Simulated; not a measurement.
Coulomb parameter of the 4d shell of the palladium ion Pd3+ in the model configuration [Kr] 4d5 5p2, as a second difference U = [E(n + 0.5) + E(n - 0.5) - 2 E(n)] / (0.5)^2 with all orbitals relaxed. "Bare": the charge of the atom changes with n. "Screened": the 5p shell takes up the change at fixed total charge, which measures U(4d,4d) + U(5p,5p) - 2 U(4d,5p). Calculated with a radial shooting solver on a logarithmic mesh with Libxc functionals: scalar-relativistic Kohn-Sham, PBEsol, spin-unpolarised, spherical densities, finite nucleus; Fermi nuclear charge, rms radius 4.5318 fm. Estimate both.

Answer. U(bare) = 15.482 eV, U(screened by 5p) = 3.368 eV, against the Slater integral F0(4d,4d) = 19.988 eV with frozen orbitals.

Time and hardware: 5 timed runs behind this needed 0.07 to 0.08 s of wall time each (median 0.07 s), on one thread (processor not recorded).
